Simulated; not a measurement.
Values are calculated unless marked as measured or tabulated.
All-electron atom: Og in [Rn] 5f14 6d10 7s2 7p5 7d1 (a chosen configuration; the ground configuration is not known). Code: a radial shooting solver on a logarithmic mesh with Libxc functionals. Model: scalar-relativistic Kohn-Sham, BP86, spin-polarised, spherical densities, point nucleus; open shells are filled with parallel spins first (spin-orbit coupling, left out, can overturn this in heavy ions).

Local quantities along the radius. ELF = 1/(1 + alpha^2) is the electron localisation function; alpha = (tau - tau_W)/tau_unif compares the Pauli kinetic energy density with that of the uniform gas (summed over spins). tau is taken from the large components.

r (bohr)	ELF	alpha
0.0006063	1.000	0.009743
0.0008552	1.000	0.01368
0.001216	1.000	0.02030
0.001715	0.999	0.03182
0.002439	0.997	0.05510
0.00344	0.989	0.1056
0.004892	0.947	0.2359
0.0069	0.753	0.5728
0.009811	0.398	1.229
0.01384	0.362	1.328
0.01968	0.640	0.7493
0.02776	0.760	0.5622
0.03947	0.524	0.9537
0.05568	0.370	1.305
0.07917	0.672	0.6992
0.1117	0.515	0.9712
0.1588	0.438	1.133
0.224	0.692	0.6677
0.3185	0.311	1.489
0.4492	0.617	0.7885
0.6388	0.507	0.9858
0.9083	0.494	1.012
1.281	0.535	0.9321
1.822	0.454	1.097
2.57	0.557	0.8919
3.654	0.334	1.413
5.154	0.047	4.489
7.329	0.050	4.341
10.34	0.033	5.391
14.7	0.006	12.84
20.73	0.000	66.99

On this mesh the ELF has minima near r = 0.012, 0.047, 0.13, 0.32, 0.76, 1.8 bohr, which separate the shells, and maxima near 0.028 (0.76), 0.079 (0.67), 0.22 (0.69), 0.54 (0.63), 1.1 (0.56), 2.6 (0.56).

Self-consistent cycle (total energy in hartree, residual of the potential): 1: -54502.56340, 2e+01; 2: -54504.03802, 2e+01; 3: -54498.26842, 2e+00; 4: -54497.23386, 3e-01; 5: -54497.26690, 2e-02; 6: -54497.28304, 3e-03; 7: -54497.28384, 3e-04; 8: -54497.28398, 1e-04; 9: -54497.28396, 2e-05; 10: -54497.28396, 6e-06; 11: -54497.28396, 4e-06; 12: -54497.28396, 3e-06; 13: -54497.28396, 3e-07; 14: -54497.28396, 3e-08; 15: -54497.28396, 6e-09.

Timing: the calculation behind this needed 0.66 s (wall time) on one thread of Arm Neoverse N1. The host was shared with other jobs, which can slow a run.
